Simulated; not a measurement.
Values are calculated unless marked as measured or tabulated.
Spin polarisation of the 5f7 shell in the curium ion Cm3+. Start: [Rn] 5f(up 3.5, down 3.5); electrons of 5f are moved from spin down to spin up, other shells keep equal spins. Level of theory: scalar-relativistic Kohn-Sham, BLYP, spin-polarised, spherical densities, point nucleus (a radial shooting solver on a logarithmic mesh with Libxc functionals).

moment (Bohr magnetons)  E - E(0) (eV)  e(5f up) (eV)  e(5f down) (eV)  6p down minus up (eV)  6s down minus up (eV)  5d down minus up (eV)
0                                0.000        -30.491          -30.491                  0.000                 0.000                 0.000
1                               -0.144        -30.768          -30.193                  0.391                  0.536                  0.589
2                               -0.574        -31.023          -29.875                  0.782                  1.071                  1.177
3                               -1.291        -31.256          -29.538                  1.171                  1.604                  1.763
4                               -2.293        -31.467          -29.181                  1.558                  2.134                  2.347
5                               -3.577        -31.654          -28.805                  1.942                  2.660                  2.926
6                               -5.141        -31.816          -28.410                  2.323                  3.181                  3.502
7                               -6.982        -31.953          -27.997                  2.700                  3.697                  4.072

At moment 7 the spin-polarisation energy is -6.982 eV and the 5f exchange splitting 3.957 eV, that is 0.565 eV per Bohr magneton; E = -I m^2/4 would give I = 0.570 eV.

Time and hardware: 8 timed runs behind this needed 0.3 to 0.38 s of wall time each (median 0.33 s), on one thread (processor not recorded).
